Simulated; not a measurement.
The aim was a calculation of I$_{3}$Si, charge +1, singlet, at a GFN2-xTB geometry (a state made from the parent by changing its charge) (all electrons, no relativity) with HF/STO-3G.

The program was given this input:
Input:
```yaml
crystal:
  periodic: [false, false, false]
  atoms:
    - {symbol: I, position_ang: [-1.99594826, -1.35889980, 0.00189587]}
    - {symbol: Si, position_ang: [0.00000000, 0.00000000, -0.00000000]}
    - {symbol: I, position_ang: [2.17379142, -1.04770570, -0.08582139]}
    - {symbol: I, position_ang: [-0.17784317, 2.40660550, 0.08392551]}
basis:
  gaussian:
    orbitals: STO-3G
hamiltonian:
  xc: hf
total_charge: 1
scf: {max_iter: 200}
```

The log (banner, timings and long lists left out):

```
Error: invalid value for `basis.gaussian`: such a run doesn't read scf.max_iter; remove what it names
```

### Question
Read the mistake off the log's error line and give the fix as a change to the input.

### Answer
A plane-wave key was typed in a Gaussian-basis run. The program stops before any SCF cycle: `Error: invalid value for 'basis.gaussian': such a run doesn't read scf.max_iter; remove what it names`. Mend: drop it.
```diff
 total_charge: 1
-scf: {max_iter: 200}
```
The mended run converges to -20837.59046 Eh.
